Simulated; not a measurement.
`C=C1[Se][SiH]1[SiH3]`. The species carries charge 0 and has multiplicity 1. All single points use the PBE0-D4/def2-TZVP geometry.

```xyz
11

C    -1.629   -0.510   -1.784
C    -1.216   -0.447   -0.531
Se   -2.056    0.116    1.127
Si    0.043   -0.659    0.762
Si    1.759    0.906    0.934
H    -0.959   -0.867   -2.559
H    -2.630   -0.220   -2.087
H     0.333   -2.040    1.223
H     2.973    0.430    0.216
H     1.280    2.175    0.333
H     2.101    1.115    2.365
```

Q: What is the dipole moment at B3LYP/def2-TZVPP? (An estimate is asked.)

A: The calculation gave: 1.58 D, with components (1.50, -0.27, -0.44) D in this frame, pointing from negative to positive charge.

Q: And with PBE, r2SCAN, ωB97M-V? (Best estimate.)

A: Computed: PBE 1.34 D, r2SCAN 1.52 D, ωB97M-V 1.71 D.

Q: Give the Mulliken charges with B3LYP, r2SCAN, ωB97M-V in def2-TZVPP. (Best estimate.)

A: the program gave:
```
atom  B3LYP  r2SCAN  ωB97M-V
  C1  -0.22   -0.20    -0.21
  C2  -0.09   -0.11    -0.13
 Se3  -0.11   -0.11    -0.10
 Si4   0.22    0.28     0.18
 Si5   0.17    0.18     0.06
  H6   0.11    0.09     0.11
  H7   0.11    0.09     0.11
  H8  -0.06   -0.07    -0.01
  H9  -0.05   -0.06    -0.01
 H10  -0.04   -0.04     0.00
 H11  -0.05   -0.05    -0.01
```

B3LYP here is the variant with VWN-RPA as its local correlation; programs differ in this.

Wall-clock times of runs on this molecule (11 atoms): PBE0-D4/def2-TZVPP single point, 4.9 s; wB97M-V/def2-TZVPP single point, 17 s; PBE0-D4/def2-TZVP relaxation, 60 s. They ran on 4 threads of Arm Neoverse V2. The hosts were shared, and the program was a development build.
